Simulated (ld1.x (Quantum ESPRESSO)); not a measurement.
**Transferability test, RRKJ potential for Hf (Z = 72)**

```
Element                 : Hf (Z = 72)
Generator               : ld1.x (Quantum ESPRESSO) 7.5
Type                    : norm-conserving RRKJ (Kleinman–Bylander form)
Functional              : BLYP
Relativity              : fully relativistic
Frozen core             : [Kr] 4d10 4f14
Valence charge          : 12
Reference configuration : 5s2 5p6 5d2 6s1 6p1
Partial waves           : 5p (bound): rc 2.05 bohr; 5d (bound): rc 2.65 bohr; 5s (bound): rc 1.65 bohr
Local potential         : the s channel
Core correction         : a·sin(br)/r model core inside 1.10 bohr
```

Open shells are filled in proportion to 2j + 1 (rel_dist='average').

Occupied shells without a wave of their own: 6p, 6s. They enter only through the test configuration that unscreens the potential, and ld1.x also counts them in the model core charge.

Energies are relative to the spin-unpolarised reference configuration 5s2 5p6 5d2 6s1 6p1; without spin polarisation the order of configurations can differ from experiment.

ld1.x takes every shell without a wave as core, so the model core holds the 6p, 6s electrons as well and exchange and correlation see them twice. This cancels in the reference configuration, but the file is broken for other ones, and its errors say nothing about a proper core correction.

```json
{"valence configuration": "5s2 5p6 5d2 6s2 6p0", "charge": "0", "ΔE all-electron (eV)": "-3.812", "error AE − PS (meV)": "+605"}
{"valence configuration": "5s2 5p6 5d2 6s1 6p0", "charge": "+1", "ΔE all-electron (eV)": "4.094", "error AE − PS (meV)": "-304"}
{"valence configuration": "5s2 5p6 5d2 6s0 6p0", "charge": "+2", "ΔE all-electron (eV)": "18.369", "error AE − PS (meV)": "-1816"}
{"valence configuration": "5s2 5p5 5d2 6s2 6p0", "charge": "+1", "ΔE all-electron (eV)": "37.458", "error AE − PS (meV)": "+716"}
{"valence configuration": "5s2 5p6 5d2 6s1.5 6p0", "charge": "+0.5", "ΔE all-electron (eV)": "-0.610", "error AE − PS (meV)": "+215"}
{"valence configuration": "5s2 5p6 5d3 6s0 6p0", "charge": "+1", "ΔE all-electron (eV)": "6.188", "error AE − PS (meV)": "-1124"}
{"valence configuration": "5s2 5p6 5d2 6s0 6p1", "charge": "+1", "ΔE all-electron (eV)": "8.775", "error AE − PS (meV)": "-1049"}
```

ld1.x printed “convergence not achieved” for 1 of the counted tests; its residual had stalled under 1e-8, short of the target of 1e-14.

The potential misses its own reference levels by up to 0.8 eV.

Cost: the calculation behind this took 5 s of wall time on one thread (processor not recorded).
